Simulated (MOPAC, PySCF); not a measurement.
Positional isomers: azulene hydroxy+boryl. Gas-phase values, no solvent. One relaxed conformer stands for each flexible species; it need not be the lowest. Strings in code marks are SMILES.

Quantity: electronic energy of isomers of C10H9BO relative to `Bc1c(O)cc2cccccc1-2`, in kcal/mol. Semi-empirical values (MOPAC) are differences of heats of formation.

Level 1: B3LYP/3-21G // PBE0-D3(BJ)/def2-SVP (PySCF)
Level 2: M06-2X/6-31G* // PBE0-D3(BJ)/def2-SVP (PySCF)
Level 3: PBE/6-31G* // PBE0-D3(BJ)/def2-SVP (PySCF)
Level 4: PM7 // PBE0-D3(BJ)/def2-SVP (MOPAC)

```
species                level 1  level 2  level 3  level 4
---------------------  -------  -------  -------  -------
`Bc1cc(O)cc2cccc-2c1`     17.2     14.7     15.6     8.06
`Bc1cc2cccc(O)cc-2c1`     16.8     14.9     16.0     7.19
`Bc1cc2cccc-2ccc1O`       8.70     6.77     6.48     1.70
`Bc1ccc2cccc(O)cc1-2`     7.89     6.46     7.18     2.03
`Bc1ccc2cc(O)cccc1-2`     8.61     6.98     8.01     2.08
`Bc1cccc2cc(O)cc-2c1`     13.0     11.6     12.1     7.50
`Bc1ccc(O)cc2cccc1-2`     21.6     18.2     20.0     8.36
`Bc1ccc2cccc-2cc1O`       19.9     17.7     19.2     8.22
`Bc1cc2ccc(O)ccc-2c1`     11.7     9.55     10.9     1.65
`Bc1ccc2ccc(O)ccc1-2`     6.13     4.31     5.45     0.27
`Bc1cc(O)ccc2cccc1-2`     19.6     16.0     17.8     6.95
`Bc1c(O)cccc2cccc1-2`     20.1     19.8     23.4     3.49
```
